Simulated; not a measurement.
`CC[O][AlH2]` + `N[SiH2][GeH3]` → `[AlH2][NH][SiH2][GeH3]` + `CCO`  (ligand exchange at the Al–O bond)

Computed with an electronic-structure code on PBE0-D4/def2-TZVP structures; ΔE is electronic, products minus reactants. CCSD(T)/CBS is the MP2 limit (def2-TZVPP, def2-QZVPP) plus CCSD(T) − MP2 in def2-TZVPP, frozen cores. For Ge outer-core shells are correlated without core-valence functions, which leaves a few kJ/mol of doubt a bond. Scalar relativity is left out up to krypton. Each species was taken in one conformer, which may not be the lowest.

```csv
species,CCSD(T)/CBS(def2) energy (Eh)
`CC[O][AlH2]`,-397.53493
`N[SiH2][GeH3]`,-2424.12162
`[AlH2][NH][SiH2][GeH3]`,-2666.76326
`CCO`,-154.88256
```

Question: Work out ΔE.

Answer: ΔE = (-2666.76326) + (-154.88256) − (-397.53493) − (-2424.12162) = 0.01073 Eh = +28.2 kJ/mol.

Largest T1 diagnostic among the species: 0.012.

In def2-TZVPP, CCSD(T) changes the Hartree–Fock value by −8.6 kJ/mol (the triples alone add −1.5 kJ/mol) and MP2 changes it by −7.2 kJ/mol. Leaving LDA and LC-ωPBE aside and taking each functional with its dispersion term where it has one, the values, not all of them listed here, spread over 8.6 kJ/mol, from revPBE-D4 to CAM-B3LYP-D4.

Wall-clock times of runs on species here (9 to 12 atoms): revPBE-D4/def2-TZVPP single point (4 runs), 1.8 to 2.9 s each; PBE0-D4/def2-TZVP vibrational analysis (4 runs), 63 s to 3.3 min each. They ran on 2 to 4 threads of Arm Neoverse V1 (where recorded). Some hosts were shared with other jobs. The program was a development build.
